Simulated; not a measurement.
Cost and result up the ladder for SbMe2Et (C₄H₁₁Sb) (16 atoms). Total charge 0; singlet. Geometry: r2SCAN-D4/def2-SVP.

```xyz
16

C     1.075    1.664    0.055
C     1.208   -0.847   -1.901
C    -0.899   -0.805    0.496
C    -1.835   -0.144    1.498
Sb   -0.325    0.516   -1.162
H     0.525    2.334    0.733
H     1.716    2.279   -0.594
H     1.705    0.982    0.647
H     0.736   -1.698   -2.413
H     1.818   -1.219   -1.064
H     1.858   -0.324   -2.619
H     0.040   -1.135    0.974
H    -1.364   -1.698    0.044
H    -2.103   -0.831    2.320
H    -1.378    0.747    1.960
H    -2.777    0.179    1.026
```

The program on 4 threads of Arm Neoverse V2 on a shared host. Times are rough, and most runs start from the orbitals of an earlier one. PBE0-D4/def2-TZVP serves as the yardstick here, not as an exact answer. Differences are given only for rows in sets of like size (and for xTB, whose basis is part of the method), since another set adds its own error. Binding counts from free atoms at the same level (C triplet, Sb quartet, H doublet; other spins of the atoms weren't run), without zero-point energy or a counterpoise term.

In the def2 sets Sb takes a core potential; there is no spin–orbit coupling. HSE06 is defined as in plane-wave codes, on full-range PBE exchange. Correlated methods freeze 8 core orbitals; core or outer-core shells of Sb are correlated, in sets that lack core-valence functions. The rows differ in basis, and correlated rows in double-zeta sets carry the largest basis error.

Correlated methods converge slowly with the basis, most of all in double-zeta sets.

| level | functions | wall time | binding energy per atom (eV) | difference from PBE0-D4/def2-TZVP (eV) |
| --- | --- | --- | --- | --- |
| PBE-D4/def2-SVP | 137 | 1.4 s | 3.82 | – |
| PBE0-D4/def2-SVP | 137 | 1.9 s | 3.78 | – |
| PBE-D4/def2-TZVP (with forces) | 240 | 3 s | 3.81 | 0.05 |
| PBE0-D4/def2-TZVP | 240 | 3.7 s | 3.76 | 0.00 |
| BHLYP-D4/def2-TZVP | 240 | 3.8 s | 3.68 | -0.09 |
| MP2/def2-TZVP | 240 | 3.8 s | 3.63 | -0.14 |
| HSE06-D4/def2-TZVP | 240 | 4 s | 3.77 | 0.00 |
| r2SCAN-D4/def2-TZVP | 240 | 5.5 s | 3.75 | -0.01 |
| B97M-V/def2-TZVP | 240 | 13 s | 3.76 | -0.01 |
| CCSD(T)/def2-SVP | 137 | 27 s | 3.57 | – |
